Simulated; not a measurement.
Reactions of CH6BClSSi (`S[SiH2]BCCl`).

Computed with an electronic-structure code on PBE0-D4/def2-TZVP structures; ΔE is electronic, products minus reactants. CCSD(T)/CBS adds triple-zeta CCSD(T) − MP2 to the extrapolated MP2 energy (def2 sets, frozen cores). This one scheme is used for every species. def2 core potentials past Kr. For Sn outer-core shells are correlated without core-valence functions, which leaves a few kJ/mol of doubt a bond. One conformer a species, not always the lowest. Close contacts that the SMILES don't draw, and that count in the energies: Cl···B 2.14 Å in `S[SiH2]BCCl`; Cl···B 2.17 Å in `C[SiH2]BCCl`; Cl···B 2.18 Å in `[AlH2][BH]CCl`.

Question: Order these by ΔE at CCSD(T)/CBS, lowest first. (Estimate.)
A. `S[SiH2]BCCl` + `O[SiH2][SiH3]` → `[SiH3][SiH2]O[SiH2]S` + `BCCl`
B. `S[SiH2]BCCl` + H–F → `FB[SiH2]S` + `CCl`
C. `S[SiH2]BCCl` + `[AlH3]` → `[AlH2][BH]CCl` + `[SiH3]S`
D. `S[SiH2]BCCl` + H₂ → `BCCl` + `[SiH3]S`
E. `S[SiH2]BCCl` + CH₄ → `C[SiH2]BCCl` + H₂S
F. `S[SiH2]BCCl` + H₂ → `CB[SiH2]S` + HCl
G. `S[SiH2]BCCl` + `[SnH4]` → `S[SiH2][SnH3]` + `BCCl`
H. `S[SiH2]BCCl` + H₂O → `OBCCl` + `[SiH3]S`

Answer: H (-153.0 kJ/mol), A (-116.7 kJ/mol), B (-107.1 kJ/mol), F (-73.0 kJ/mol), G (-26.6 kJ/mol), D (-13.9 kJ/mol), C (+23.6 kJ/mol), E (+73.3 kJ/mol).

Largest T1 diagnostic: 0.014, for `FB[SiH2]S`.

Wall-clock times of runs on species here (2 to 13 atoms): PBE0-D4/def2-TZVP relaxation (20 runs), 0.15 s to 3.3 min each on 2 to 4 threads; PBE0-D4/def2-TZVP vibrational analysis (17 runs), 0.15 s to 2.7 min each on 2 threads. They ran on various AMD EPYC and Arm Neoverse processors (where recorded). Some hosts were shared, and the program was a development build.
